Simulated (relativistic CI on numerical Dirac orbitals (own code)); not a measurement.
Forbidden transitions in Es IX

Computed by Dirac-Coulomb-Breit CI, KLI orbitals optimised for each configuration, model QED, unscaled Slater integrals (own radial code, finite nucleus).

CI space (outside the closed core [Xe] 4f14 5d10 6p6): 5f5 6s2, 5f4 6s2 6d, 5f7, 5f4 6s2 7s, 5f4 6s2 7p, 5f3 6s2 7s2, 5f4 6s2 8s, 5f5 7s2. Levels of other configurations are missing.

| λ vac (Å) | Lower | Upper | Type | A (s⁻¹) | E lower (cm⁻¹) | E upper (cm⁻¹) |
| --- | --- | --- | --- | --- | --- | --- |
| 3268.8 | 5f5 6s2 6H°_7/2 [2] | 5f5 6s2 4G°_7/2 [20] | M1 | 1.92e+01 | 8433.4 | 39025.5 |
| 3319.6 | 5f5 6s2 6H°_5/2 [1] | 5f5 6s2 6F°_5/2 [12] | M1 | 4.58e+01 | 0.0 | 30124.2 |
| 3733.7 | 5f5 6s2 6H°_7/2 [2] | 5f5 6s2 4I°_9/2 [16] | M1 | 1.25e+02 | 8433.4 | 35216.4 |
| 3909.9 | 5f5 6s2 6F°_3/2 [5] | 5f5 6s2 2P°_1/2 [22] | M1 | 1.27e+02 | 15369.9 | 40945.9 |
| 4219.0 | 5f5 6s2 6H°_9/2 [4] | 5f5 6s2 4G°_7/2 [20] | M1 | 8.10e+01 | 15323.4 | 39025.5 |
| 4448.9 | 5f5 6s2 6F°_5/2 [3] | 5f5 6s2 4P°_5/2 [19] | M1 | 1.05e+02 | 14611.4 | 37088.7 |
| 4610.2 | 5f5 6s2 6H°_7/2 [2] | 5f5 6s2 6F°_5/2 [12] | M1 | 7.91e+01 | 8433.4 | 30124.2 |
| 4863.9 | 5f5 6s2 6H°_9/2 [4] | 5f5 6s2 4K°_11/2 [18] | M1 | 6.05e+01 | 15323.4 | 35883.0 |
| 5026.9 | 5f5 6s2 6H°_9/2 [4] | 5f5 6s2 4I°_9/2 [16] | M1 | 2.98e+01 | 15323.4 | 35216.4 |
| 5801.2 | 5f5 6s2 6F°_1/2 [6] | 5f5 6s2 4F°_3/2 [15] | M1 | 1.01e+02 | 16628.5 | 33866.2 |
| 6446.3 | 5f5 6s2 6F°_5/2 [3] | 5f5 6s2 6F°_5/2 [12] | M1 | 4.22e+01 | 14611.4 | 30124.2 |
| 6533.6 | 5f5 6s2 6H°_11/2 [7] | 5f5 6s2 4K°_11/2 [18] | M1 | 3.27e+01 | 20577.5 | 35883.0 |
| 6563.4 | 5f5 6s2 4I°_15/2 [10] | 5f5 6s2 4M°_17/2 [21] | M1 | 4.62e+01 | 24933.8 | 40169.9 |
| 6597.4 | 5f5 6s2 6H°_11/2 [7] | 5f5 6s2 4L°_13/2 [17] | M1 | 2.97e+01 | 20577.5 | 35734.9 |
| 6777.7 | 5f5 6s2 6F°_3/2 [5] | 5f5 6s2 6F°_5/2 [12] | M1 | 6.65e+01 | 15369.9 | 30124.2 |
| 6844.0 | 5f5 6s2 6H°_5/2 [1] | 5f5 6s2 6F°_5/2 [3] | M1 | 4.52e+01 | 0.0 | 14611.4 |
| 8861.9 | 5f5 6s2 6H°_13/2 [9] | 5f5 6s2 4L°_13/2 [17] | M1 | 3.09e+01 | 24450.6 | 35734.9 |
| 11857.6 | 5f5 6s2 6H°_5/2 [1] | 5f5 6s2 6H°_7/2 [2] | M1 | 3.91e+01 | 0.0 | 8433.4 |
| 12860.6 | 5f5 6s2 4I°_15/2 [10] | 5f5 6s2 4M°_15/2 [13] | M1 | 2.44e+01 | 24933.8 | 32709.5 |
| 14513.9 | 5f5 6s2 6H°_7/2 [2] | 5f5 6s2 6H°_9/2 [4] | M1 | 2.79e+01 | 8433.4 | 15323.4 |

Terms are leading LS components. Brackets give the number of a level in order of energy, since labels repeat. The list gives strong lines, with weight on those to low levels, among the lowest 200 of 2768 levels, so that lines to higher ones, which can be the strongest, are missing. Levels whose partners in the same complex of configurations lie outside the list can be far off, and so can their lines. Rates are taken at the computed energies, electric ones in the length gauge.

At this charge configurations can still be misplaced by up to about 7 % of their energy. Terms inside the open d or f shell come out 10 to 20 % too wide with unscaled integrals. Levels and lines within the n = 5 or 6 shells can be off by up to 10 % or somewhat more, and those that change n by about 2 %, since core polarisation is missing.

LS names give the leading component of a level, which can be under half, so a name can repeat, a term be missing and a line seem to break the LS rules.

Time and hardware: the calculation behind this took 2.3 s on one thread (processor not recorded).
